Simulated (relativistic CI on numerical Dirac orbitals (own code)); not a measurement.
Charge states of radon

Calculated at this level of theory: Dirac-Coulomb-Breit CI, separate exchange-only KLI orbitals for each configuration, QED by a radiative potential, valence Slater integrals scaled by 0.9 (own radial code, finite nucleus).

Each species is treated in one configuration, given outside its closed core. Radial values are for the open shell of highest l, unscaled and averaged over j; ζ includes the Breit term. Labels give the leading LS character, summed over repeated terms.

| Ion | Configuration | Its lowest level | LS weight (%) | ζ (cm⁻¹) | g_J | g√(J(J+1)) | Next level | E (cm⁻¹) |
| --- | --- | --- | --- | --- | --- | --- | --- | --- |
| Rn⁴⁸⁺ | 4d² | ? | ? | ? | ? | ? | ? | ? |
| Rn⁴⁹⁺ | 4d | ²D3/2 | 100 | 137800 | 0.792 | 1.53 | ²D5/2 | 345410 |
| Rn⁵⁰⁺ | 3d¹⁰4s²4p⁶ | ¹S0 | 100 |  |  | 0.00 |  |  |
| Rn⁵¹⁺ | 3d¹⁰4s²4p⁵ | ²P°3/2 | 100 | 1.132e+06 | 1.327 | 2.57 | ²P°1/2 | 1.6989e+06 |
| Rn⁵²⁺ | 3d¹⁰4s²4p⁴ | ³P2 | 68 | 1.145e+06 | 1.334 | 3.27 | ¹S0 | 86267 |
| Rn⁵³⁺ | 3d¹⁰4s²4p³ | J = 3/2 (mixed) | 48 | 1.157e+06 | 1.344 | 2.60 | ⁴S°3/2 | 1.6722e+06 |
| Rn⁵⁴⁺ | 3d¹⁰4s²4p² | ³P0 | 69 | 1.17e+06 |  | 0.00 | ³P1 | 1.7011e+06 |
| Rn⁵⁵⁺ | 3d¹⁰4s²4p | ²P°1/2 | 100 | 1.183e+06 | 0.655 | 0.57 | ²P°3/2 | 1.7756e+06 |
| Rn⁵⁶⁺ | 3d¹⁰4s² | ¹S0 | 100 |  |  | 0.00 |  |  |
| Rn⁵⁷⁺ | 3d¹⁰4s | ²S1/2 | 100 |  | 1.991 | 1.72 |  |  |
| Rn⁵⁸⁺ | 3d¹⁰ | ¹S0 | 100 |  |  | 0.00 |  |  |
| Rn⁵⁹⁺ | 3d⁹ | ²D5/2 | 100 | 443100 | 1.185 | 3.50 | ²D3/2 | 1.1101e+06 |
| Rn⁶⁰⁺ | 3d⁸ | ³F4 | 84 | 450100 | 1.195 | 5.34 | J = 2 (mixed) | 86683 |
| Rn⁶¹⁺ | 3d⁷ | ⁴F9/2 | 54 | 457300 | 1.201 | 5.97 | J = 3/2 (mixed) | 126060 |
| Rn⁶²⁺ | 3d⁶ | J = 4 (mixed) | 42 | 464500 | 1.209 | 5.41 | J = 2 (mixed) | 81013 |
| Rn⁶³⁺ | 3d⁵ | J = 5/2 (mixed) | 28 | 471900 | 1.226 | 3.63 | J = 5/2 (mixed) | 1.052e+06 |
| Rn⁶⁴⁺ | 3d⁴ | ³P0 | 62 | 479300 |  | 0.00 | ⁵D1 | 1.111e+06 |
| Rn⁶⁵⁺ | 3d³ | J = 3/2 (mixed) | 42 | 486900 | 0.745 | 1.44 | ⁴F5/2 | 1.1312e+06 |
| Rn⁶⁶⁺ | 3d² | ³F2 | 71 | 494500 | 0.766 | 1.88 | ³P0 | 223610 |
| Rn⁶⁷⁺ | 3d | ²D3/2 | 100 | 502300 | 0.781 | 1.51 | ²D5/2 | 1.2586e+06 |
| Rn⁶⁸⁺ | 3s²3p⁶ | ¹S0 | 100 |  |  | 0.00 |  |  |
| Rn⁶⁹⁺ | 3s²3p⁵ | ²P°3/2 | 100 | 3.912e+06 | 1.315 | 2.55 | ²P°1/2 | 5.8715e+06 |
| Rn⁷⁰⁺ | 3s²3p⁴ | ³P2 | 68 | 3.95e+06 | 1.320 | 3.23 | ¹S0 | 187830 |
| Rn⁷¹⁺ | 3s²3p³ | J = 3/2 (mixed) | 49 | 3.988e+06 | 1.325 | 2.57 | ⁴S°3/2 | 5.8445e+06 |

Problem. Fill in the row of Rn⁴⁸⁺.

Solution. Its lowest level ³F2; LS weight (%) 72; ζ (cm⁻¹) 135900; g_J 0.770; g√(J(J+1)) 1.89; Next level ³P0; E (cm⁻¹) 83724.

Time and hardware: 24 timed runs behind this took 0.04 to 0.08 s of wall time each (median 0.05 s), on one thread (processor not recorded).
